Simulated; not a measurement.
# Which isomer of BFH6OSi2 gives these data?

These gas-phase data were calculated for one isomer of BFH6OSi2 at B3LYP-D3(BJ)/def2-SVP (harmonic, unscaled wavenumbers; equilibrium rotational constants with average atomic masses):

```
rotational constants            : 3.939, 2.236, 1.476 GHz
all wavenumbers above 1500 cm⁻¹ : 2661, 2240, 2230, 2229, 2228, 2203
```

Candidates:

(1) `FBO[SiH2][SiH3]`, a singlet
(2) `FB([SiH3])O[SiH3]`, a singlet
(3) `BO[Si@H](F)[SiH3]`, a singlet

**Question.** Assign the data to one candidate and say why.

**Answer.** Candidate (1). The band at 2661 cm⁻¹ lies where the B–H stretch is expected; (2) has no mode between 2350 and 2900 cm⁻¹. 1 mode lies between 2350 and 2900 cm⁻¹, one for each B–H bond, while (3) has 2.

The same quantities for all candidates:

|  | rotational constants (GHz) | wavenumbers above 1500 cm⁻¹ | E above the lowest, B3LYP-D3(BJ)/def2-SVP (kcal/mol) |
| --- | --- | --- | --- |
| (1) | 3.939, 2.236, 1.476 | 2661, 2240, 2230, 2229, 2228, 2203 | 0.0 |
| (2) | 6.806, 1.379, 1.178 | 2269, 2252, 2247, 2225, 2208, 2205 | 5.6 |
| (3) | 3.415, 2.405, 1.594 | 2636, 2524, 2262, 2236, 2227, 2217 | 11.0 |

Harmonic stretches to hydrogen usually lie a few per cent above observed fundamentals. Each candidate is one conformer. Programs: an electronic-structure code.

Cost: 6 timed runs behind this (inputs of 11 atoms) took 36 s to 3.8 min of wall time each (median 2.2 min), on 2 threads of Intel Xeon Platinum 8259CL (Skylake/Cascade Lake). Launch command: `dft run input.yaml --threads 2 --pin off --max-ram 4350MiB --events-out events.jsonl --progress --plain --runs-dir runs`. The hosts were shared, and the program was a development build.
